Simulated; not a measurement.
Numerical settings for neutral radon, [Rn]. Method: scalar-relativistic Kohn-Sham, SCAN, spin-polarised, spherical densities, finite nucleus; meta-GGA in the generalised Kohn-Sham scheme; Fermi nuclear charge, rms radius 5.6915 fm; computed with a radial shooting solver on a logarithmic mesh with Libxc functionals. The defaults (mesh step 0.008 in ln r, mesh end at 40 bohr or more with all orbitals vanishing there, Anderson mixing 0.5 over 9 steps, residual threshold near 1e-9 with the energy settled to 1e-9 hartree or 1e-11 of itself, here a cap of 75 iterations) give E = -23551.019 hartree and 6p at -8.054 eV in 13 iterations. Times are rough (one thread of a shared host). One setting is changed at a time: mesh step in ln r 0.08; mesh step in ln r 0.2; mesh step in ln r 0.012; mesh end (bohr) 5; mesh end (bohr) 20; residual threshold 0.001; residual threshold 1e-13; mixing 0.05; linear mixing, mixing 0.05; linear mixing, mixing 1; mixing history 3; iteration cap 5. Which runs fail to converge, and which converge to a wrong energy?

Answer. Not converged within the cap: mesh step in ln r 0.08; mesh step in ln r 0.2; linear mixing, mixing 0.05; linear mixing, mixing 1; iteration cap 5. Settings that end as converged yet miss the energy by more than 1 mhartree: mesh step in ln r 0.012 (+0.00277 hartree); mesh end (bohr) 5 (+0.11 hartree).

Run times: 13 timed runs behind this (5 unconverged or failed) lasted 0.01 to 5.2 s of wall time each (median 0.27 s), on one thread of Arm Neoverse V2. The machines were shared with other jobs.
